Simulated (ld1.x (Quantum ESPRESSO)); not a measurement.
## Pseudopotential generation for berkelium (Bk): TM, PBEsol, scalar-relativistic.

Bk, norm-conserving Troullier–Martins (Kleinman–Bylander form), made with ld1.x (Quantum ESPRESSO) 7.5 (PBEsol, scalar-relativistic). Core [Xe] 4f14 5d10 6s2, reference 5f9 6p6 6d0 7s1 7p0 (charge +1). Waves: 6p (bound): rc 2.55 bohr; 6d (bound, empty): rc 4.15 bohr; 5f (bound): rc 1.55 bohr; 7s (bound): rc 2.55 bohr. Local part: the s channel. Core correction: a·sin(br)/r model core, default radius (core density twice the valence density).

Poles of the logarithmic derivatives, all-electron (AE) and pseudo (PS). s: poles at -0.3, 2.5 (AE) and -0.3, 1.0, 3.3 (PS) Ry. p: poles at 0.5, 3.6 (AE) and 0.6, 4.4 (PS) Ry. d: poles at -0.3, 1.8 (AE) and -0.3, 1.9 (PS) Ry. f: poles at -0.7, 1.2, 3.8 (AE) and -0.7, 1.5 (PS) Ry. Test radius 4.51 bohr.

- Cutoffs needed: 120 Ry and 180 Ry (the cutoffs (Ry, on a coarse ladder) from which the occupation-weighted sum of valence levels, in a spherical-Bessel basis at the reference potential, stays within 10 and 1 mRy of its value at 400 Ry)
- Ghost test: no extra level below or beside the all-electron valence levels (p, d, f, s tested) (spherical-Bessel basis up to 400 Ry, 20 bohr box)
- Largest excitation error: -1748 meV (all-electron minus pseudo) for 5f7 6p6 6d0 7s0 7p0, out of 7 test configurations

Cost: the run behind this needed 3.1 s (wall time) on one thread (processor not recorded).
